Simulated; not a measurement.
Consider the substitution at a C–S bond: `[CH3][GeH2][CH2]S` + NH₃ → `[CH3][GeH2][CH2]N` + H₂S.

Isolated molecules relaxed with PBE0-D4/def2-TZVP; ΔE leaves out vibrations. CCSD(T)/CBS adds triple-zeta CCSD(T) − MP2 to the extrapolated MP2 energy (def2 sets, frozen cores). This one scheme is used for every species. Functionals use def2-TZVPP. For Ge outer-core shells are correlated without core-valence functions, which leaves a few kJ/mol of doubt a bond. Scalar relativity is left out up to krypton. One conformer a species, not always the lowest.

```tsv
level	ΔE (kJ/mol)
PBE0-D4	39.4
ωB97M-V	38.2
```

(1) What does CCSD(T)/CBS give? (Best estimate.)

Largest T1 diagnostic among the species: 0.010.

Answers

(1) The program gave: +41.3 kJ/mol. The listed levels differ from it by -1.9, -3.1 kJ/mol.

The D4 term adds +4.8 kJ/mol with B3LYP and +2.6 kJ/mol with PBE0; it sums over pairs of atoms, weighted by their polarisabilities, and B3LYP, whose exchange is more repulsive, gets the larger term. In def2-TZVPP, CCSD(T) changes the Hartree–Fock value by +8.1 kJ/mol (the triples alone add +2.4 kJ/mol) and MP2 changes it by +14.2 kJ/mol.

B3LYP here is the variant with VWN-RPA as its local correlation; programs differ in this.

CCSD(T)/CBS has its own doubt, a few kJ/mol and more with outer-core shells, so smaller differences from it don't rank the levels.

Wall-clock times of runs on species here (3 to 13 atoms): B97M-V/def2-TZVPP single point (2 runs), 0.55 to 1.2 s each on 2 threads; CCSD(T)/def2-TZVPP single point (4 runs), 0.3 s to 5 min each on 2 to 4 threads. They ran on AMD EPYC 7R13 or Arm Neoverse V1 (where recorded). Some hosts were shared, and the program was a development build.
